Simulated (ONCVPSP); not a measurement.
PBE ONCV dataset for Am (Z = 95), non-relativistic all-electron reference.

* Element: americium
* Generator: ONCVPSP 4.0.1
* Type: optimised norm-conserving Vanderbilt (ONCV)
* Functional: PBE
* Relativity: non-relativistic
* Frozen core: [Xe] 4f14 5d10
* Valence charge: 17
* Reference configuration: 5f6 6s2 6p6 6d1 7s2
* Partial waves: 6s+7s: rc 2.30 bohr, ncon 4, nbas 8, qcut 5.2 1/bohr, 2 projectors; 6p: rc 2.60 bohr, ncon 4, nbas 8, qcut 6.3 1/bohr, 2 projectors, debl 1.3 Ha; 6d: rc 3.25 bohr, ncon 5, nbas 9, qcut 4.3 1/bohr, 1 projector; 5f: rc 1.35 bohr, ncon 5, nbas 9, qcut 14.6 1/bohr, 2 projectors, debl 0.3 Ha
* Local potential: polynomial inside 1.20 bohr (lpopt 5, dvloc0 0 Ha)
* Core correction: Teter function, fcfact 4.75, rcfact 1.55

In the f channel the program set the typed energies aside and used -0.501, 0.250 Ha.

Poles of the logarithmic derivatives, all-electron (AE) and pseudo (PS). Narrow ghost or core levels that the grid stepped over were put in at their known energies. s: poles at -1.0, 4.3 (AE) and -1.0, 4.0 (PS) Ha. p: poles at -0.6, 3.4 (AE) and -1.7, -0.6, 3.4 (PS) Ha. d: poles at 0.1, 2.5 (AE) and 0.1, 0.3, 2.6 (PS) Ha. f: poles at 1.0 (AE) and 1.0 (PS) Ha. Test radii: s 2.34, p 2.64, d 3.29, f 1.37 bohr.

- Cutoffs needed: 69 Ha and 79 Ha (the cutoffs (Ha) at which the residual kinetic energy of the hardest occupied pseudo-wave falls to 1 and 0.1 mHa per electron)
- Ghost test: ghosts flagged at negative energy: s at -288.2 eV, p at -45.5 eV; GHOST(+) flagged for d at 6.6 eV; a true bound ghost makes a file unfit for plane-wave use
- Configuration tests: 4 of 4 tests not solved or not reliable
- rms error of d²Exc/dni dnj: 4.74 mHa without and 1.85 mHa with the model core

The ONCVPSP run behind this needed 6.4 s of wall time on one thread (processor not recorded).
